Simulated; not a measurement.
All-electron atom: the californium ion Cf17+ in [Hg] 5f1. All-electron calculation, non-relativistic Kohn-Sham, TPSS, spin-polarised, spherical densities, point nucleus; open shells are filled with parallel spins first (spin-orbit coupling, left out, can overturn this in heavy ions); meta-GGA in the generalised Kohn-Sham scheme; relativity is left out, which matters for an element this heavy. Program: a radial shooting solver on a logarithmic mesh with Libxc functionals.

Normalised radial functions P(r) = r R(r), r in bohr:

```
   r/bohr * 5p down, o 5d down (the largest magnitude, 1.31, reaches the edge; | marks zero, & curves that meet)
0.0009054                             &
 0.001373                             &
 0.002097                             &
 0.003205                             &
 0.004897                             o*
 0.007483                             o *
  0.01143                             o   *
  0.01747                             |o    *
   0.0267                             |  o     *
   0.0408                             |     o *
  0.06234                             *         o
   0.0945                  *          |          o
   0.1444                      *      |o
   0.2207              o              |             *
   0.3372                    o        |          *
   0.5152       *                     |                   o
   0.7873  *                          |                          o
    1.203                      *      |         o
    1.838                             *o
    2.809                             &
```

5p down: eigenvalue -563.51 eV, 3 radial nodes at r = 0.0615, 0.169, 0.390 bohr, <r> = 0.685 bohr, 90 % of the charge inside 0.963 bohr. 5d down: eigenvalue -456.17 eV, 2 radial nodes at r = 0.147, 0.388 bohr, <r> = 0.729 bohr, 90 % of the charge inside 1.04 bohr.

Timing: the run behind this needed 0.21 s of wall time on one thread (processor not recorded).
